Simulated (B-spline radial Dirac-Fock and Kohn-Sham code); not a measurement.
# Ionisation of each subshell: Rn⁴¹⁺

System: the Rn⁴¹⁺ ion, [Kr] 4d9; nuclear rms radius 5.6915 fm (A = 222).

Calculated with a radial B-spline solver, using Dirac-Fock (average of configuration) total-energy differences with a finite nucleus, the Breit interaction including its frequency dependence, and self-energy and vacuum-polarisation corrections. Correlation and solid-state effects are left out. Energies are counted from the vacuum level. Subshells whose hole state is unreliable or did not converge are left out.

All terms are in eV, carry their sign (relaxation lowers the binding energy) and add up to the binding energy; ⟨r⟩ is the mean radius of the orbital in the initial state.

| subshell | −ε (Koopmans) | relaxation | Breit | self-energy | vacuum polarisation | binding energy | ⟨r⟩ (bohr) |
| --- | --- | --- | --- | --- | --- | --- | --- |
| 1s | 100871.1 | -70.60 | -381.21 | -261.13 | 59.33 | 100217.5 | 0.015 |
| 2s | 19995.7 | -31.44 | -46.60 | -40.82 | 8.84 | 19885.7 | 0.063 |
| 2p1/2 | 19274.2 | -36.69 | -76.39 | -2.33 | 0.78 | 19159.6 | 0.051 |
| 2p3/2 | 16521.0 | -31.90 | -43.37 | -3.57 | -0.28 | 16441.9 | 0.060 |
| 3s | 6311.7 | -9.66 | -9.59 | -9.70 | 2.07 | 6284.8 | 0.161 |
| 3p1/2 | 5989.5 | -10.72 | -15.74 | -0.79 | 0.20 | 5962.4 | 0.152 |
| 3p3/2 | 5349.0 | -9.08 | -8.57 | -0.95 | -0.08 | 5330.4 | 0.168 |
| 3d3/2 | 4836.5 | -11.39 | -7.07 | 0.64 | -0.09 | 4818.6 | 0.146 |
| 4s | 2710.4 | -1.69 | -2.84 | -2.94 | 0.63 | 2703.5 | 0.334 |
| 4p1/2 | 2564.4 | -1.82 | -4.56 | -0.23 | 0.06 | 2557.9 | 0.331 |
| 4p3/2 | 2370.3 | -1.50 | -2.41 | -0.29 | -0.03 | 2366.0 | 0.356 |
| 4d | 2115.1 | -1.61 | -1.46 | 0.12 | -0.03 | 2112.1 | 0.354 |

For the deepest level, K (1s), the Breit terms make up -0.380 % of the binding energy, QED -0.201 % and orbital relaxation -0.070 %.

Spin-orbit splittings: 2p 2717.7 eV, 3p 632.1 eV, 4p 191.8 eV.

Going to the tabulated ground configuration of the next ion removes an electron from N4,5 (4d), computed at 2112.1 eV. NIST lists 2094 ± 4 eV as the ionisation energy of this species (theoretical), -18.14 eV from the computed value. Where a p, d or f shell is open in either ion the computed value averages over both j values and all terms, while the table refers to the lowest levels; that difference holds spin-orbit splitting (largest in heavy or highly charged ions), term energies where several electrons share open shells, and correlation, and it can reach 10 % or more.
